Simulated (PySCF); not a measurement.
Highest occupied level (eV) of eight silicon and germanium compounds: PBE beside CAM-B3LYP, computed with PySCF for isolated molecules in the bases named; differences from unrounded values. The eight are the first of their class met in an unordered collection, after screening for sound electronic states; none was chosen by its value. Each molecule has one DFT geometry for both levels.

```csv
molecule,basis,CAM-B3LYP,PBE,difference
"C₂H₅ClSi₂, SMILES C#C[Si@@H]([SiH3])Cl",def2-TZVP,-9.27,(withheld),(withheld)
"Si(H)(Br)(NH2)2 (BrH5N2Si), SMILES N[SiH](N)Br",def2-TZVP,-9.07,(withheld),(withheld)
"GeHFBr₂, SMILES [F][GeH]([Br])[Br]",def2-TZVP,-10.18,-7.56,2.61
"C3H6OSi, SMILES C1[SiH2]COC=1",def2-TZVP,-8.00,-5.53,2.46
"C2H7ClOSi2, SMILES O[SiH2]/C(Cl)=C/[SiH3]",def2-TZVP,-9.15,-6.72,2.43
"BrClH4N2Si, SMILES N[Si](N)(Cl)Br",def2-TZVP,-9.26,(withheld),(withheld)
"CH7FOSi2, SMILES [SiH2]([SiH2]O)CF",def2-TZVP,-9.38,-6.75,2.63
"Si(H)(NCO)(OH)2 (CH3NO3Si), SMILES O=C=N[SiH](O)O",def2-TZVP,-10.29,-7.41,2.87
```

**Question.** Some entries are withheld; supply them. (An estimate is asked for; the answer gives what the named calculation found.)

**Answer.** 
- C₂H₅ClSi₂, SMILES C#C[Si@@H]([SiH3])Cl, PBE: -6.84
- C₂H₅ClSi₂, SMILES C#C[Si@@H]([SiH3])Cl, difference: 2.42
- Si(H)(Br)(NH2)2 (BrH5N2Si), SMILES N[SiH](N)Br, PBE: -6.30
- Si(H)(Br)(NH2)2 (BrH5N2Si), SMILES N[SiH](N)Br, difference: 2.77
- BrClH4N2Si, SMILES N[Si](N)(Cl)Br, PBE: -6.48
- BrClH4N2Si, SMILES N[Si](N)(Cl)Br, difference: 2.78

PBE lies below CAM-B3LYP in 0 and above it in 8 of the eight; the mean signed difference is 2.62 and the largest 2.87 eV.
